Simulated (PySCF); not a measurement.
**What the low excited states add to the polarisability**

Compound: Cu(py)I, C5H5CuIN (singlet state).
Cartesian coordinates in Å at the PBE0-D3(BJ)/def2-SVP level; atoms count from 1:
```xyz
13
C5H5CuIN angstrom
Cu     0.0081   -0.0238   -2.7884
N      0.0057   -0.0116   -0.8647
C      0.7893   -0.8525   -0.1730
C      0.8153   -0.8737    1.2158
C     -0.0018    0.0101    1.9165
C     -0.8151    0.8828    1.1978
C     -0.7817    0.8401   -0.1903
H      1.4145   -1.5296   -0.7599
H      1.4700   -1.5762    1.7339
H     -0.0050    0.0184    3.0089
H     -1.4725    1.5934    1.7014
H     -1.4040    1.5078   -0.7909
I      0.0079   -0.0372   -5.1849
```

The calculation used PySCF, TDDFT CAM-B3LYP/def2-SVPD, vertical, gas phase, core orbitals frozen in the response, def2 core potentials past Kr. Spin–orbit coupling is left out.

Excitation energies and transition dipoles (atomic units, axes of the coordinates) of those of the lowest 15 singlets that add 0.02 au or more to the mean polarisability:

| state | ΔE (hartree) | μx | μy | μz |
| --- | --- | --- | --- | --- |
| S2 | 0.1465 | 0.001 | -0.006 | -0.895 |
| S3 | 0.1507 | -0.091 | -0.085 | 0.003 |
| S6 | 0.1775 | -0.396 | -0.368 | 0.002 |
| S7 | 0.1790 | -0.362 | 0.391 | -0.003 |
| S8 | 0.1797 | 0.055 | -0.059 | 0.000 |
| S11 | 0.1957 | 0.001 | 0.007 | 0.431 |
| S12 | 0.1957 | 0.009 | 0.006 | -0.170 |
| S15 | 0.2033 | -0.353 | 0.380 | -0.004 |

Question: What does each state add to αxx, αyy and αzz, and how do the sums compare with the full static tensor?

Answer: Each state adds 2 μα² / ΔE.

| state | αxx (au) | αyy (au) | αzz (au) |
| --- | --- | --- | --- |
| S2 | 0.00 | 0.00 | 10.94 |
| S3 | 0.11 | 0.09 | 0.00 |
| S6 | 1.77 | 1.52 | 0.00 |
| S7 | 1.47 | 1.71 | 0.00 |
| S8 | 0.03 | 0.04 | 0.00 |
| S11 | 0.00 | 0.00 | 1.90 |
| S12 | 0.00 | 0.00 | 0.29 |
| S15 | 1.23 | 1.42 | 0.00 |
| all 15 states | 4.6 | 4.8 | 13.1 |
| full response | 100.4 | 102.9 | 174.4 |
| share (%) | 5 | 5 | 8 |

The rest comes from the higher roots of the same response equations.

Question: Give the full tensor and its principal values.

Answer: In au, rows and columns x, y, z:
```
x   100.4 -16.4   0.0
y   -16.4 102.9   0.4
z     0.0   0.4 174.4
```
Principal values 85.2, 118.1 and 174.4 au; mean 125.9 au (18.66 Å³).

Question: By how much does the contribution of these states grow at 532 nm?

Answer: With ω = 0.0856 hartree each state's term in the mean polarisability goes from f / ΔE² to f / (ΔE² − ω²), f = (2/3) ΔE |μ|²; the sum over all 15 states goes from 7.51 to 10.46 au, a rise of 2.95 au.

Hardware: one thread of an Arm Neoverse V1, shared host with 64 logical CPUs at a one-minute load of 30. Cost: 5.0 min wall (grids of density and orbitals included), 1.4 GiB resident at most.
